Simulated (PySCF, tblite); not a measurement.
Isomers of C4H9FSi. All values are computed: GFN2-xTB (tblite) harmonic vibrations without scaling, gas phase. Against measured fundamentals such values can be off by several per cent, at times by over 20. Modes of hydrogen on silicon can be 10 to 20 % off. One conformer each.

Electronic energies: PBE0/pcSseg-1 single points on the GFN2-xTB geometries (PySCF, gas phase).

```json
{"SMILES": "C[C@@]1([SiH3])C[C@H]1F", "electronic energy, lowest = 0 (kJ/mol)": "306.8"}
{"SMILES": "FC[C@@H]1CC[SiH2]1", "electronic energy, lowest = 0 (kJ/mol)": "271.0"}
{"SMILES": "F[SiH]1CCCC1", "electronic energy, lowest = 0 (kJ/mol)": "0.0"}
{"SMILES": "C=C(F)C[SiH2]C", "electronic energy, lowest = 0 (kJ/mol)": "236.2"}
{"SMILES": "C/C=C(/[SiH3])CF", "electronic energy, lowest = 0 (kJ/mol)": "291.5"}
```

Problem. How do GFN2-xTB zero-point energies change the relative energies?

Solution. 
```csv
SMILES,ZPE (kJ/mol),of it from modes above 1550 cm⁻¹,electronic (kJ/mol),"with ZPE, lowest = 0 (kJ/mol)",lowest mode (cm⁻¹),rings
F[SiH]1CCCC1,320.5,157.0,0.0,0.0,87,1
C=C(F)C[SiH2]C,299.0,165.3,236.2,214.6,40,0
FC[C@@H]1CC[SiH2]1,308.9,151.9,271.0,259.4,70,1
C/C=C(/[SiH3])CF,295.2,158.1,291.5,266.2,57,0
C[C@@]1([SiH3])C[C@H]1F,298.8,150.0,306.8,285.0,85,1
```

The zero-point energies span 25.3 kJ/mol, from `C/C=C(/[SiH3])CF` to `F[SiH]1CCCC1`. The order is unchanged.

Problem. And how do the electronic energies of GFN2-xTB itself compare?

Solution. `F[SiH]1CCCC1` 0.0; `C=C(F)C[SiH2]C` 247.8; `FC[C@@H]1CC[SiH2]1` 227.1; `C/C=C(/[SiH3])CF` 235.9; `C[C@@]1([SiH3])C[C@H]1F` 222.6 kJ/mol, lowest = 0. Against the energies above, taken from the same isomer `F[SiH]1CCCC1`, the largest difference is 84.2 kJ/mol.

Problem. What do entropy and thermal enthalpy add at 298.15 K and 1 bar (rigid rotor, harmonic oscillator, one conformer each)?

Solution. 
```
                 SMILES  point group  symmetry number  S (J/(mol K))  H − H(0) (kJ/mol)  ZPE + H − H(0) − TS (kJ/mol)
           F[SiH]1CCCC1           C1                1          340.2              20.45                         239.6
         C=C(F)C[SiH2]C           C1                1          386.0              25.44                         209.3
     FC[C@@H]1CC[SiH2]1           C1                1          351.1              21.60                         225.8
C[C@@]1([SiH3])C[C@H]1F           C1                1          361.1              23.59                         214.7
```

Not tabulated: `C/C=C(/[SiH3])CF` (point group not settled).

Wall time of the runs with 15 atoms in the input: PBE0/pcSseg-1 NMR shielding in PySCF (5 runs), 15 to 30 s each. They ran on one thread of various Arm Neoverse processors (where recorded). The times give a sense of scale. Some hosts were shared with other jobs.
